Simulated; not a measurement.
Reactions of C4H4O2, SMILES `Oc1ccco1`.

Gas-phase electronic energies from the program, PBE0-D4/def2-TZVP geometries. CCSD(T)/CBS is the MP2 limit (def2-TZVPP, def2-QZVPP) plus CCSD(T) − MP2 in def2-TZVPP, frozen cores. This one scheme is used for every species, atoms too. For atomizations the MP2-based limit and the directly extrapolated one differ by several kJ/mol either way, and by 10 to 25 for some Ge, Se and Sn compounds, so smaller differences from it don't rank the levels. DFT in def2-TZVPP. No spin–orbit coupling; open shells (•) take unrestricted orbitals. Spin–orbit coupling would lower the free atoms: a little for C, O. Each species was taken in one conformer, which may not be the lowest.

| reaction | ωB97M-V (eV) |
| --- | --- |
| `Oc1ccco1` → `OC=C=C1CO1` | 2.74 |
| `Oc1ccco1` → `C#CC(=O)OC` | 1.20 |
| `Oc1ccco1` + `C=O` → `O=Cc1ccco1` + H₂O | -0.78 |
| `Oc1ccco1` → 4 C• + 4 H• + 2 O• | 47.74 |
| `Oc1ccco1` + H–F → `Fc1ccco1` + H₂O | 0.14 |
| `Oc1ccco1` → `C=C1CC(=O)O1` | 0.15 |

(1) Give the CCSD(T)/CBS values in the same order. (Best estimate.)

Largest T1 diagnostic: 0.016, for `C#CC(=O)OC`.

## Answers

(1) Computed: 2.74, 1.10, -0.89, 47.42, 0.19, 0.19 eV.

Wall times of runs on species here (2 to 11 atoms): PBE0-D4/def2-TZVPP single point (9 runs), 0.15 to 4 s each; PBE0-D4/def2-TZVP vibrational analysis (8 runs), 0.8 s to 4.2 min each. They ran on 2 to 4 threads of various Arm Neoverse and Intel Xeon processors (where recorded). Some hosts were shared with other jobs. The program was a development build.
